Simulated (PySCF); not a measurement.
**Spin states and ions at one geometry of [Au(HCN)2]+**

PySCF 2.14.0, RKS BP86, Au def2-SVP with ECP60, N def2-SVP, C def2-SVP, H def2-SVP; non-relativistic Hamiltonian with scalar-relativistic core potentials where named; density fitting; no spin-orbit coupling; singlets restricted, open shells unrestricted. The geometry is relaxed for charge +1, singlet, vacuum:

```xyz
7

Au    0.0000    0.0000    0.0000
N     0.0000    0.0000    1.9711
C     0.0000    0.0000    3.1313
H     0.0000    0.0000    4.2249
N     0.0000    0.0000   -1.9711
C     0.0000    0.0000   -3.1313
H     0.0000    0.0000   -4.2249
```

Energies count from the relaxed state; an electron taken off or put on is at rest in vacuum. Charges and spins are Mulliken's.

```tsv
state	energy (eV)	spin squared	charge on Au1 (e)	spin on Au1 (e)	dipole about the centre of mass (D)
charge +1, singlet, vacuum	0.00	0.00	0.35	0.00	0.00
charge +1, triplet, vacuum	5.71	2.00	0.59	0.76	0.01
charge +2, doublet, vacuum	15.59	0.75	1.02	0.94	0.00
```

Task: What does the state charge 0, doublet, vacuum give?

Result: energy (eV) -4.44, spin squared 0.75, charge on Au1 (e) 0.05, spin on Au1 (e) 0.17, dipole about the centre of mass (D) 0.00.

With an electron taken off (doublet) the charges change, summed by element, by Au +0.66 e, N -0.07 e, C +0.30 e, H +0.11 e. The vertical ionisation energy is 15.59 eV, against −ε(HOMO) = 11.98 eV of the relaxed state. The level lies 3.6 eV too high, as is usual for semilocal functionals and global hybrids, which keep a self-interaction error.

With an electron put on (doublet) the charges change, summed by element, by Au -0.30 e, N -0.10 e, C -0.44 e, H -0.16 e. The vertical electron affinity is 4.44 eV, against −ε(LUMO) = 7.04 eV of the relaxed state.

Open shells may have lower solutions than those found.

Timing: 5 timed runs behind this (inputs of 7 atoms) took 2.9 to 17 s of wall time each (median 9.5 s), on 2 threads of Arm Neoverse V1. The hosts were shared with other jobs, which can slow a run.
